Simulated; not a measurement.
The numbers below are computed, except where a source is named.
All-electron atom: U89+ in [He] 2s1. Code: a radial shooting solver on a logarithmic mesh with Libxc functionals. Model: Dirac Kohn-Sham, LB94 model potential, spin-unpolarised, spherical densities, finite nucleus; Fermi nuclear charge, rms radius 5.8571 fm.

Normalised radial functions P(r) = r R(r) (large component), r in bohr:

r,2p1/2,2p3/2
0.001523,0.3040,0.0508
0.001999,0.3962,0.0830
0.002645,0.5251,0.1366
0.0035,0.7014,0.2227
0.00463,0.9423,0.3584
0.006127,1.2676,0.5673
0.008042,1.6830,0.8680
0.01064,2.2231,1.3071
0.01408,2.8632,1.8948
0.01863,3.5413,2.6121
0.02465,4.1251,3.3693
0.03261,4.4145,3.9807
0.0428,4.2193,4.1918
0.05664,3.4512,3.8065
0.07494,2.2879,2.8283
0.09915,1.1450,1.6107
0.1312,0.3941,0.6450
0.1722,0.0870,0.1699

2p1/2 (empty): eigenvalue -32690 eV, 0 radial nodes, <r> = 0.0434 bohr, 90 % of the charge inside 0.0732 bohr. 2p3/2 (empty): eigenvalue -28371 eV, 0 radial nodes, <r> = 0.0528 bohr, 90 % of the charge inside 0.0853 bohr.

Run time: the run behind this took 0.06 s on one thread (processor not recorded).
